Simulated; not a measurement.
A made-up structure of C₂H₄OSi, closed shell:

O1  (-0.297, 2.214, -0.191)
C2  (0.384, 1.189, 0.363)
C3  (0.176, -0.091, 0.149)
Si4  (-0.070, -1.720, -0.109)
H5  (-0.967, 1.839, -0.776)
H6  (1.156, 1.561, 1.034)
H7  (-0.220, -0.191, 1.127)
H8  (0.618, -2.470, -1.180)
(Å)

It is relaxed with PBE-D4/def2-SVP and then PBE0-D4/def2-TZVP. Atoms count as bonded within 1.22 times the sum of their covalent radii (H–H: 0.88 Å). The end point is not checked to be a true minimum.

Question: Does its bonding change? (Judge from chemistry; the calculation decides.)

Answer: The calculation gives: No: no bond forms or breaks.

Where it ends: The first stage lowers the energy by 2.88 eV in 19 steps. It ends as C₂H₄OSi ([OH][CH][CH][SiH]):
O1  (-0.013, 1.593, -0.731)
C2  (0.255, 1.097, 0.459)
C3  (0.255, -0.218, 0.809)
Si4  (-0.116, -1.654, -0.272)
H5  (-0.213, 0.831, -1.318)
H6  (0.488, 1.890, 1.167)
H7  (0.506, -0.398, 1.851)
H8  (-0.383, -0.808, -1.550)
(Å)

Labels in which every atom is bracketed show which atoms are joined, not bond orders.

For scale, one of the runs: PBE0-D4/def2-TZVP relaxation, 154 basis functions, launched by `dft run in.yaml --threads 2 --pin off --events-out ev --progress --plain --max-ram 4352MiB`. Hardware: 2 CPU threads of an Arm Neoverse V2, shared host. Wall time about 21 s.
